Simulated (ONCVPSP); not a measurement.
# An odd input for ONCVPSP 4.0.1 (Am (Z = 95))

Command:

```bash
oncvpsp.x < Am.dat > Am.out
```

Input:

```
# ATOM AND REFERENCE CONFIGURATION
# atsym  z   nc   nv     iexc    psfile
  Am 95.00   13    5        3      upf
#
#   n    l    f
    1    0    2.00
    2    0    2.00
    2    1    6.00
    3    0    2.00
    3    1    6.00
    3    2   10.00
    4    0    2.00
    4    1    6.00
    4    2   10.00
    4    3   14.00
    5    0    2.00
    5    1    6.00
    5    2   10.00
    5    3    6.00
    6    0    2.00
    6    1    6.00
    6    2    1.00
    7    0    2.00
#
# PSEUDOPOTENTIAL AND OPTIMIZATION
# lmax
    3
#
#   l,   rc,      ep,       ncon, nbas, qcut
    0    2.05    0.00    4    7    5.10
    1    2.25    0.00    4    8    7.10
    2    2.80    0.00    4    8    4.10
    3    1.85    0.00    4    8    9.50
#
# LOCAL POTENTIAL
# lloc, lpopt,  rc(5),   dvloc0
    4    5    1.85    4.00
#
# VANDERBILT-KLEINMAN-BYLANDER PROJECTORs
# l, nproj, debl
    0    2    0.80
    1    3    4.00
    2    2    1.60
    3    2    3.70
#
# MODEL CORE CHARGE
# icmod, fcfact, rcfact
    3    4.75    1.70
#
# LOG DERIVATIVE ANALYSIS
# epsh1, epsh2, depsh
   -3.00    5.00    0.00
#
# OUTPUT GRID
# rlmax, drl
    6.00    0.01
#
# TEST CONFIGURATIONS
# ncnf
    4
# nvcnf
#   n    l    f
    5
    5    3    7.00
    6    0    2.00
    6    1    6.00
    6    2    0.00
    7    0    2.00
#
    5
    5    3    7.00
    6    0    2.00
    6    1    6.00
    6    2    0.00
    7    0    1.00
#
    5
    5    3    7.00
    6    0    2.00
    6    1    6.00
    6    2    0.00
    7    0    0.00
#
    6
    5    3    7.00
    6    0    2.00
    6    1    6.00
    6    2    0.00
    7    0    1.00
    7    1    1.00
#
```

This is an input that runs to its end, with one change: depsh set to zero.

**Question.** How does the run end?

**Answer.** The program runs through. Ghost flags: none; the largest excitation error among the 4 tests with output is 37.3 meV, as for the unchanged input.

```
   3   0  2.0000 -222.83769092
   3   1  6.0000 -179.69707664
   3   2 10.0000 -144.26010350
   4   0  2.0000  -57.82429885
   4   1  6.0000  -43.76105330
   4   2 10.0000  -30.30618694
   4   3 14.0000  -16.26645663
   5   0  2.0000  -13.04343325
   5   1  6.0000   -8.61128225
   5   2 10.0000   -4.14464124
   5   3  7.0000   -0.15735435   -0.15851955   -1.17D-03
   6   0  2.0000   -1.93707690   -1.93208495    4.99D-03
   6   1  6.0000   -0.90617764   -0.90503989    1.14D-03
   7   0  1.0000   -0.18711412   -0.18686533    2.49D-04
   7   1  1.0000   -0.06426113   -0.06425102    1.01D-05

    Total energies and differences
      AE_ref= -3.03754039D+04  AE_tst= -3.03753825D+04  dif=  2.14D-02
      PS_ref= -8.35824348D+01  PS_tst= -8.35598002D+01  dif=  2.26D-02
      PSP excitation error= -1.21D-03
```

Of two timed runs behind this, the shorter took 5.4 s of wall time and the longer 6.3 s, on one thread (processor not recorded).
